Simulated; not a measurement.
One composition, many first guesses: ZrHCl3. Multiplicity 1 throughout.

Calculation: PBE-D3(BJ)/def2-TZVP with def2 ECPs, restricted.

```
                                          start                                                                                                                                                                                                  first stationary point          final structure  point group  ΔE (kcal/mol)
-  --------------------------------------------  ----------------------------------------------------------------------------------------------------------------------------------------------------------------------------------------------------------------------  -----------------------  -----------  -------------
A  square pyramidal with the centre at the apex                                                                                                                                                                                                                 minimum  same bonds, tetrahedral          C3v            0.0
B              square planar, trans Cl/Cl, Cl/H  saddle of order 2 (C2v; four-coordinate with largest angles of 180° and 165°, trans Cl/Cl, Cl/H; against the end: Cl–Zr 2.36/2.41 against 2.33 Å; H–Zr 1.88 against 1.84 Å; sorted bond angles differing by up to 75°)  same bonds, tetrahedral          C3v            0.0
C         trigonal monopyramidal, H at the apex                                                                                                                                                                                                                 minimum  same bonds, tetrahedral          C3v            0.0
D              square planar, trans Cl/Cl, Cl/H  saddle of order 2 (C2v; four-coordinate with largest angles of 180° and 165°, trans Cl/Cl, Cl/H; against the end: Cl–Zr 2.36/2.41 against 2.33 Å; H–Zr 1.88 against 1.84 Å; sorted bond angles differing by up to 75°)  same bonds, tetrahedral          C3v            0.0
E  square pyramidal with the centre at the apex                                                                                                                                                                                                                 minimum  same bonds, tetrahedral          C3v            0.0
F                           seesaw, trans Cl/Cl                                                                                                                                                                                                                 minimum  same bonds, tetrahedral          C3v            0.0
G        trigonal monopyramidal, Cl at the apex                                                                                                                                                                                                                 minimum  same bonds, tetrahedral          C3v            0.0
H                            seesaw, trans Cl/H                                                                                                                                                                                                                 minimum  same bonds, tetrahedral          C3v            0.0
I                                   tetrahedral                                                                                                                                                                                                                 minimum  same bonds, tetrahedral          C3v            0.0
```

A symmetric start tends to keep its symmetry and may stop on a saddle point; such points were followed down their imaginary modes. ΔE is the electronic energy of the final structure above the lowest one found. Bonds are judged by distance (1.2 times the sum of covalent radii, 1.32 for bridging hydrogen, 1.5 where pieces are held stiffly; atoms across a flat four-ring of two O, N, S or halogen bridges, and doubly bridged s-block atoms, are not joined). An optimiser finds the nearest stationary point, so a lower structure may exist.
